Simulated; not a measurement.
`BN(C)[SiH2]C` + `O[SiH3]` → `C[SiH2]O[SiH3]` + `BNC` at 600 K and 1 bar (ligand exchange at the Si–N bond).

Gas-phase electronic energies from the program, PBE0-D4/def2-TZVP geometries. CCSD(T)/CBS is the MP2 limit (def2-TZVPP, def2-QZVPP) plus CCSD(T) − MP2 in def2-TZVPP, frozen cores. This one scheme is used for every species. Each species was taken in one conformer, which may not be the lowest.

```tsv
species	CCSD(T)/CBS energy (Eh)	H − E (kJ/mol)	S (J/(mol·K))
`BN(C)[SiH2]C`	-450.75646	391.0	475.9
`O[SiH3]`	-366.69042	135.7	307.9
`C[SiH2]O[SiH3]`	-696.28988	286.7	472.8
`BNC`	-121.18426	242.2	328.7
```

H − E and S are ideal-gas, rigid-rotor, harmonic terms from PBE0-D4/def2-TZVP, for one conformer and one mirror image of each species. 1 Eh = 2625.50 kJ/mol, R = 8.31446 J/(mol·K).

Q: By hand: ΔE, ΔH, ΔS and ΔG.

A: ΔE = (-696.28988) + (-121.18426) − (-450.75646) − (-366.69042) = -0.02726 Eh = -71.6 kJ/mol. Δ(H − E) = 286.7 + 242.2 − 391.0 − 135.7 = 2.2, so ΔH = -69.4 kJ/mol. ΔS = 472.8 + 328.7 − 475.9 − 307.9 = 17.7 J/(mol·K). ΔG = -69.4 − 600 × (17.7)/1000 = -80.0 kJ/mol.

Q: By hand: the equilibrium constant, and the temperature at which ΔG would vanish if ΔH and ΔS stayed fixed.

A: log₁₀ K = −ΔG/(RT ln 10) = 7.0. ΔH and −TΔS have one sign here, so there is no such temperature.

ΔH outweighs TΔS. A doubt of 5 kJ/mol in ΔE shifts log₁₀ K by 0.4 here. Other conformers and mirror images would add mixing entropy, several J/(mol·K) or more a flexible species. Modes under 60 cm⁻¹, often nearly free rotors, make the harmonic entropy too high. These are equilibria of isolated gas molecules and say nothing of rates. Largest T1 diagnostic: 0.012 (customary marks: 0.02 for closed shells, 0.045 for open ones).

Wall times of runs on species here (6 to 15 atoms): PBE0-D4/def2-TZVPP single point (4 runs), 0.85 to 6.5 s each on 2 to 4 threads; CCSD(T)/def2-TZVPP single point (4 runs), 5.5 s to 13 min each on 2 to 4 threads, plus one NVIDIA H100 GPU for one of the runs; PBE0-D4/def2-TZVP relaxation (4 runs), 4.7 to 47 s each on 2 to 4 threads; PBE0-D4/def2-TZVP vibrational analysis (4 runs), 22 s to 6.1 min each on 2 to 4 threads. The processor was Arm Neoverse V2 (where recorded). Some hosts and some GPUs were shared, and the program was a development build.
